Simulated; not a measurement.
Isolated molecules relaxed with PBE0-D4/def2-TZVP; ΔE leaves out vibrations. CBS: MP2 limit from def2 TZ/QZ plus the TZ coupled-cluster correction, frozen cores. Functionals use def2-TZVPP. For Br, Se outer-core shells are correlated without core-valence functions, which leaves a few kJ/mol of doubt a bond. Scalar relativity is left out up to krypton. Each species was taken in one conformer, which may not be the lowest.

Reaction (formal exchange of groups at the Si–Si bond): `C[SiH]([SiH3])[SeH]` + `FC(F)Br` → `FC([SiH3])Br` + `C[SiH](F)[SeH]`

| species | r2SCAN energy (Eh) |
| --- | --- |
| `C[SiH]([SiH3])[SeH]` | -3023.43330 |
| `FC(F)Br` | -2812.53066 |
| `FC([SiH3])Br` | -3003.94545 |
| `C[SiH](F)[SeH]` | -2832.08074 |

(1) Work out ΔE.

Largest T1 diagnostic among the species: 0.010.

Answers

(1) ΔE = (-3003.94545) + (-2832.08074) − (-3023.43330) − (-2812.53066) = -0.06223 Eh = -39.0 kcal/mol. CCSD(T)/CBS gives -43.1 kcal/mol.

From PBE to PBE0 (25 % exact exchange), in def2-TZVPP and without D4, ΔE moves by −1.4 kcal/mol.

Wall times of runs on species here (5 to 12 atoms): PBE0-D4/def2-TZVPP single point (4 runs), 1.3 to 4.9 s each; CCSD(T)/def2-TZVPP single point (4 runs), 12 s to 5.2 min each. They ran on 4 threads of Arm Neoverse V1 or Arm Neoverse V2. The hosts were shared, and the program was a development build.
